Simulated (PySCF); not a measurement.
Several orderings of computed values.

Species are written as SMILES; each is one conformer at its optimised geometry, gas phase, non-relativistic unless stated. Electronic properties by PySCF.

The conformers computed, where there is a choice (atom-mapped SMILES and torsion angles):
- `[CH3:1][c:2]1[n:3][n:4][c:5]([Si:6]([CH3:7])([CH3:8])[CH3:9])[o:10]1`: N4–C5–Si6–C7 163°
- `[CH2:1]=[C:2]=[CH:3][CH2:4][CH3:5]`: C2–C3–C4–C5 -120°
- `[CH3:1]/[CH:2]=[C:3](\[C:4]#[N:5])[O:6][SiH3:7]`: C2–C3–O6–Si7 -3°
- `[CH2:1]=[CH:2][CH2:3]/[P:4]=[P:5]/[N:6]([SiH3:7])[SiH3:8]`: C1–C2–C3–P4 106°, C2–C3–P4–P5 -91°, P4–P5–N6–Si7 -5°
- `[CH2+:1][CH:2][C:3](=[C:4]=[S:5])[CH2:6][F:7]`: C1–C2–C3–C4 0°, C2–C3–C6–F7 0°
- `[CH3:1][O:2][C:3](=[O:4])[O-:5]`: C1–O2–C3–O4 -1°

The conformers of `O=CN1CCOCC1`, `COC(=O)CC[Si@@H](N)O[SiH3]` and `O=[N+]([O-])C1CCCC1` aren't listed.

Question: Rank by HOMO energy, highest first (PBE0/pcSseg-1 at GFN2-xTB geometries).
A. `O=C(OC)CC[Si@@H](N)O[SiH3]`
B. `Cc1c([SiH3])[pH]c([SiH3])c1C`
C. `Cc1occc1Cl`
D. `C(/C)=C(/C#N)O[SiH3]`
E. `O=[N+]([O-])C1CCCC1`
F. `C=C=CCC`
G. `CC1=NN=C([Si](C)(C)C)O1`
H. `O=CN1CCOCC1`

Answer: C (-6.50 eV), B (-6.67 eV), H (-6.93 eV), F (-7.24 eV), D (-7.35 eV), A (-7.48 eV), G (-7.60 eV), E (-8.38 eV).

Question: Rank by HOMO–LUMO gap, highest first (PBE0/pcSseg-1 at GFN2-xTB geometries).
A. `O=CN1CCOCC1`
B. `CC1=C(Cl)C=CO1`
C. `O=[N+]([O-])C1CCCC1`
D. `C(/O[SiH3])(C#N)=C\C`
E. `COC(=O)CC[Si@@H](N)O[SiH3]`
F. `C=CC/P=P/N([SiH3])[SiH3]`

Answer: E (7.80 eV), A (7.60 eV), C (6.79 eV), B (6.66 eV), D (6.25 eV), F (4.23 eV).

Question: Rank by smallest rotational constant, highest first (GFN2-xTB).
A. `C=C=CCC`
B. `Cc1occc1Cl`
C. `COC(=O)[O-]`
D. `S=C=C([CH][CH2+])CF` [radical]
E. `Cc1nnc([Si](C)(C)C)o1`

Answer: C (3.332 GHz), A (2.282 GHz), B (1.297 GHz), D (0.952 GHz), E (0.619 GHz).

Question: Rank by dipole moment, lowest first (PBE0/pcSseg-1 at GFN2-xTB geometries).
A. `C/C=C(\C#N)O[SiH3]`
B. `C=CC/P=P/N([SiH3])[SiH3]`
C. `C=C=CCC`
D. `CC1=C(Cl)C=CO1`
E. `CC1=C([SiH3])PC([SiH3])=C1C`
F. `CC1=NN=C([Si](C)(C)C)O1`

Answer: C (0.45 D), B (0.82 D), D (1.04 D), E (1.96 D), F (3.49 D), A (4.57 D).

Q: By how much do the two ends of that ranking differ?

A: By 4.12 D, between `C/C=C(\C#N)O[SiH3]` and `C=C=CCC`.

Run times: 11 timed runs behind this (inputs of 8 to 23 atoms) needed 5.6 s to 2.6 min of wall time each (median 40 s), on one thread of various AMD EPYC, Arm Neoverse and Intel Xeon processors (where recorded). Some hosts were shared, so the times are rough.
